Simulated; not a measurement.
V(OPh)Cl3 (C₆H₅Cl₃OV). The state is a doublet with charge 0. Geometry PBE-D4/def2-SVP; atoms count from 1.

```xyz
16

V     1.4732    2.2995    1.3880
O     0.0446    1.3802    0.9500
C    -0.2716    0.2757    0.2277
C    -1.6277   -0.1161    0.1949
C    -1.9955   -1.2491   -0.5386
C    -1.0251   -1.9899   -1.2363
C     0.3223   -1.5926   -1.1974
C     0.7102   -0.4624   -0.4688
H    -2.3643    0.4821    0.7495
H    -3.0512   -1.5579   -0.5663
H    -1.3202   -2.8798   -1.8115
H     1.0838   -2.1707   -1.7420
H     1.7607   -0.1412   -0.4305
Cl    2.3782    2.8503   -0.5009
Cl    2.7740    0.8556    2.3423
Cl    1.1088    4.0162    2.6398
```

Q: Estimate the Mulliken populations from the PBE0/def2-TZVP orbitals of the program.

A: 
| atom | charge (e) | spin (α − β) | d electrons |
| --- | --- | --- | --- |
| V1 | 1.08 | 1.15 | 3.25 |
| O2 | -0.46 | -0.06 | – |
| C3 | 0.33 | 0.01 | – |
| C4 | -0.20 | -0.03 | – |
| C5 | -0.09 | 0.02 | – |
| C6 | -0.11 | -0.04 | – |
| C7 | -0.13 | 0.02 | – |
| C8 | -0.19 | -0.03 | – |
| H9 | 0.14 | 0.00 | – |
| H10 | 0.13 | 0.00 | – |
| H11 | 0.13 | 0.00 | – |
| H12 | 0.13 | 0.00 | – |
| H13 | 0.16 | 0.00 | – |
| Cl14 | -0.31 | 0.00 | – |
| Cl15 | -0.31 | 0.00 | – |
| Cl16 | -0.29 | -0.03 | – |
Mulliken values depend strongly on the basis.

Q: Where does the spin sit?

A: Summed by element: V 1.15, O -0.06, C -0.05, H 0.00, Cl -0.04, of 1 unpaired in all. Largest on single atoms: V1 1.15, O2 -0.06, C6 -0.04.

Q: And the Mayer bond orders between heavy atoms (over 0.3)?

A: V1–O2 1.06 (1.75 Å); V1–Cl14 1.11 (2.17 Å); V1–Cl15 1.11 (2.17 Å); V1–Cl16 1.13 (2.16 Å); O2–C3 0.95 (1.36 Å); C3–C4 1.40 (1.41 Å); C3–C8 1.38 (1.41 Å); C4–C5 1.45 (1.40 Å); C5–C6 1.41 (1.41 Å); C6–C7 1.43 (1.41 Å); C7–C8 1.47 (1.40 Å).
